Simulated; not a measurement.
Values are calculated unless marked as measured or tabulated.
The selenium ion Se3+, 31 electrons, occupied as [Ar] 3d10 4s2 4p1.

Level of theory: scalar-relativistic Kohn-Sham, LDA (Slater exchange, VWN5 correlation), spin-polarised, spherical densities, point nucleus; open shells are filled with parallel spins first (a radial shooting solver on a logarithmic mesh with Libxc functionals).

Energy parts (hartree):
| part | energy |
|---|---|
| total | -2424.50871 |
| kinetic | 2473.27531 |
| electron-nucleus | -5807.25707 |
| Hartree | 993.04289 |
| exchange-correlation | -83.56985 |

Orbitals (lengths in bohr, moments of r in powers of bohr; <r^-3> diverges for s and p1/2; r(90%) holds 90 % of the orbital's charge):
orbital  occ.  eigenvalue (hartree)  r(90%)     <r^2>  <r^-3>      <r>
1s up       1             -460.1398  0.0789  0.002623       -  0.04414
1s down     1             -460.1368  0.0789  0.002623       -  0.04414
2s up       1             -60.32500   0.303   0.04541       -   0.1962
2s down     1             -60.32318   0.303   0.04541       -   0.1962
2p up       3             -53.28001   0.280   0.03591    1225   0.1713
2p down     3             -53.27731   0.280   0.03591    1225   0.1713
3s up       1              -9.15871   0.858    0.3807       -   0.5750
3s down     1              -9.15476   0.857    0.3805       -   0.5748
3p up       3              -6.95473   0.903    0.4084   174.6   0.5899
3p down     3              -6.95015   0.903    0.4078   174.7   0.5895
3d up       5              -3.30132    1.04    0.4911   20.09   0.6275
3d down     5              -3.29486    1.04    0.4879   20.15   0.6259
4s up       1              -1.84451    2.39     3.025       -    1.636
4s down     1              -1.80314    2.39     3.024       -    1.634
4p up       1              -1.36917    2.76     3.976   18.13    1.870
4p down     0              -1.32726    2.78     4.011   18.13    1.877
4d up       0              -0.73652    3.90     7.788   1.376    2.607
4d down     0              -0.70379    4.01     8.180   1.291    2.669
5s up       0              -0.67711    5.13     14.59       -    3.606
5s down     0              -0.66227    5.21     15.04       -    3.663

The highest occupied level is 4p up at -37.257 eV. Spin moment in Bohr magnetons: 1. The density falls to 0.001 e/bohr^3 at r = 3.26 bohr. For comparison, the ionisation energy in NIST's Atomic Spectra Database is 42.947 eV (measured). In exact Kohn-Sham theory the highest level is minus the ionisation energy, but local and semilocal functionals leave it too shallow, through self-interaction and a potential that decays too fast; potentials with the right tail come closer.

Cost: the calculation behind this took 0.17 s (wall time) on one thread (processor not recorded).
